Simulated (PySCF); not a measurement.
Core-level binding energies of Ga(H2S)Et3

Compound: Ga(H2S)Et3, C6H17GaS.
Bonds: Ga1–S2, Ga1–C5, Ga1–C12, Ga1–C19, C5–C6, C12–C13, C19–C20. Hydrogens: H3, H4 on S2; H7, H8 on C5; H9, H10, H11 on C6; H14, H15 on C12; H16, H17, H18 on C13; H21, H22 on C19; H23, H24, H25 on C20.

Method used: delta-SCF UKS SCAN, pcX-2 on the ionised atom, pcseg-1 elsewhere, spin-free X2C in PySCF 2.14.0. Each binding energy is the total energy of the core-ionised species, with the hole localised on one atom, minus that of the ground state; both are solved self-consistently, so orbital relaxation is included.

List the computed XPS lines with their assignment.

| atom(s) | bonded to | level | binding energy (eV) | above the level's lowest (eV) | count |
| --- | --- | --- | --- | --- | --- |
| S2 | 2 H and Ga | S 1s | 2478.70 | 0.00 | 1 |
| C5/C12/C19 | C, 2 H and Ga | C 1s | 289.09 | 0.00 | 3 |
| C6/C13/C20 | C and 3 H | C 1s | 290.04 | +0.95 | 3 |

Lowest listed C 1s: C5/C12/C19, bonded to C, 2 H and Ga. Highest, 0.95 eV above it: C6/C13/C20, bonded to C and 3 H.

Which effective nuclear charge Zeff reproduces each element's mean 1s value in the hydrogen-like formula E = 13.606 eV × Zeff²?

C (Z = 6): mean 289.6 eV, Zeff = 4.61, Z − Zeff = 1.39; S (Z = 16): mean 2478.7 eV, Zeff = 13.50, Z − Zeff = 2.50. Means run over the listed sites, weighted by atom count.

Which photon energy gives electrons from C 1s of C5/C12/C19 a kinetic energy of 100 eV, and what is their de Broglie wavelength?

hν = 289.09 + 100 = 389.09 eV, recoil neglected; λ = 12.264 Å/√(E/eV) = 1.23 Å.

One atom of each set of topologically equivalent atoms was ionised and stands for the set; in this conformer not all members are related by symmetry, and their own values weren't computed. Not every level is listed. No level of gallium is listed. One conformer (not necessarily the lowest) at the PBE0-D3(BJ)/def2-SVP geometry, without solvent, vibrations or thermal averaging.

Time: 36 s wall, 93 s CPU; peak memory 1.2 GiB. Hardware: 2 threads, Intel Xeon 6975P-C (x86_64), no GPU, shared host with 192 logical CPUs at a one-minute load of 21.
